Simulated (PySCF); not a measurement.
Numbering as in the mapped SMILES `[CH2:1]=[CH:2][SiH2:3][C:4]#[C:5][GeH2:6][CH3:7]`. Each H is labelled by its parent atom. Ha(C1) is cis to Si3; Hb(C1) is trans to Si3.

Geometry: PBE0-D3(BJ)/def2-SVP; GIAO shifts from PySCF 2.14.0 with density-fitted response routines, gas phase, non-relativistic, averaged over equivalent atoms.

At CAM-B3LYP/pcSseg-1 (200 basis functions, 41 s wall time on 1 thread of an Arm Neoverse V1, shared host):
| atoms | δ (ppm) |
| --- | --- |
| C1 | 149.3 |
| C2 | 139.6 |
| C5 | 122.7 |
| C4 | 113.4 |
| C7 | -4.7 |
| Si3 | -72.0 |
| Ge6 | -194.8 |
| Ha(C1) | 6.57 |
| Hb(C1) | 6.40 |
| H(C2) | 6.09 |
| H(Si3) | 4.45 |
| H(Ge6) | 4.35 |
| H(C7) | 0.44 |

Shifts are taken against calculated references (same method and geometry level): TMS for 13C (182.45 ppm) and 29Si (343.41 ppm) and 1H (31.33 ppm); GeMe4 for 73Ge (1314.39 ppm).

Task: Estimate the result of repeating the calculation with PBE0/pcSseg-1.

Result: 
```tsv
atoms	δ at PBE0/pcSseg-1	change
C1	147.5	-1.8
C2	136.2	-3.4
C5	121.7	-1.0
C4	111.9	-1.5
C7	-4.3	+0.4
Si3	-70.3	+1.7
Ge6	-189.8	+5.0
Ha(C1)	6.64	+0.07
Hb(C1)	6.50	+0.10
H(C2)	6.15	+0.06
H(Si3)	4.61	+0.16
H(Ge6)	4.41	+0.06
H(C7)	0.44	+0.00
```

Shifts are taken against calculated references (same method and geometry level): TMS for 13C (σ = 184.41 ppm) and 29Si (σ = 351.99 ppm) and 1H (σ = 31.27 ppm); GeMe4 for 73Ge (σ = 1330.28 ppm).

The largest change is at Ge6 (germanium bonded to 2 C, 2 H). Cost: 200 basis functions, 31 s wall time on 1 thread of an Arm Neoverse V1, shared host. The order of the carbon signals is the same at both levels.

Relativistic effects, spin–orbit coupling among them, are left out; they matter for Ge and for the light atoms bonded to it.
